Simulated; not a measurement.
Results of a calculation; reference values are marked as such.
Isoelectronic series with 19 electrons, each ion in its NIST ground configuration. Code: a radial shooting solver on a logarithmic mesh with Libxc functionals. Model: Dirac Kohn-Sham, PBE, spin-unpolarised, spherical densities, finite nucleus; open shells fill j = l - 1/2 first; Fermi nuclear charge, rms radius of each element as measured or else 0.836 A^(1/3) + 0.57 fm. Total energies (hartree) and mean radii <r> (bohr):

ion    configuration  E (hartree)   3p3/2   3p1/2   3s1/2
K           [Ar] 4s1   -602.08908   1.438   1.429   1.269
Co8+        [Ar] 3d1  -1371.89012  0.7313  0.7248  0.7177
Br16+       [Ar] 3d1  -2476.67963  0.4928  0.4860  0.4963
Tc24+       [Ar] 3d1  -3926.44076  0.3722  0.3646  0.3778
Sb32+       [Ar] 3d1  -5736.02727  0.2987  0.2902  0.3035
Pr40+       [Ar] 3d1   -7925.4510  0.2491  0.2395  0.2521
Ho48+       [Ar] 3d1  -10521.1895  0.2133  0.2024  0.2142
Re56+       [Ar] 3d1  -13558.4787  0.1861  0.1739  0.1848
Bi64+       [Ar] 3d1  -17084.4861  0.1647  0.1511  0.1613
Pa72+       [Ar] 3d1  -21163.5923  0.1474  0.1322  0.1417
Es80+       [Ar] 3d1  -25886.4562  0.1331  0.1162  0.1251
Bh88+       [Ar] 3d1  -31385.0285  0.1211  0.1021  0.1105

Time and hardware: 12 timed runs behind this needed 0.1 to 0.12 s of wall time each (median 0.11 s), on one thread (processor not recorded).
